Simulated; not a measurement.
Isolated molecules relaxed with PBE0-D4/def2-TZVP; ΔE leaves out vibrations. CCSD(T)/CBS adds triple-zeta CCSD(T) − MP2 to the extrapolated MP2 energy (def2 sets, frozen cores). Functionals use def2-TZVPP. B3LYP here is the variant with VWN-RPA as its local correlation; programs differ in this. One conformer a species, not always the lowest.

`C[SiH](C)[SiH2]F` + `O[SiH2]F` → `F[SiH2]O[SiH2]F` + `C[SiH2]C`  (cleavage of the Si–Si bond)

Q: Is it downhill or uphill in electronic energy at CCSD(T)/CBS, and by how much? (Estimate.)

A: The calculation gave: Downhill: ΔE = -33.2 kcal/mol.

Q: What do these levels give: LDA (SPW92), B3LYP-D4, revPBE, MP2/def2-SVP, CCSD/def2-TZVPP, CCSD(T)/def2-TZVPP? (Estimate.)

A: The calculation gave: LDA (SPW92) -27.6, B3LYP-D4 -32.6, revPBE -26.3, MP2/def2-SVP -33.9, CCSD/def2-TZVPP -34.5, CCSD(T)/def2-TZVPP -33.5 kcal/mol.

Largest T1 diagnostic among the species: 0.012.

In def2-TZVPP, CCSD(T) changes the Hartree–Fock value by +6.8 kcal/mol (the triples alone add +1.0 kcal/mol) and MP2 changes it by +5.5 kcal/mol. Leaving LDA and LC-ωPBE aside and taking each functional with its dispersion term where it has one, the values, not all of them listed here, spread over 9.6 kcal/mol, from BHLYP-D4 to PBE-D4. LDA lies −1.0 kcal/mol from PBE without D4.

Wall times of runs on species here (6 to 14 atoms): PBE-D4/def2-TZVPP single point (4 runs), 1.5 to 5.5 s each; BHLYP-D4/def2-TZVPP single point (4 runs), 1.7 to 7.5 s each; PBE0-D4/def2-TZVP relaxation (4 runs), 10 to 58 s each; PBE0-D4/def2-TZVP vibrational analysis (4 runs), 38 s to 6.3 min each. They ran on 2 to 4 threads of Arm Neoverse N1 (where recorded). Some hosts were shared with other jobs. The program was a development build.
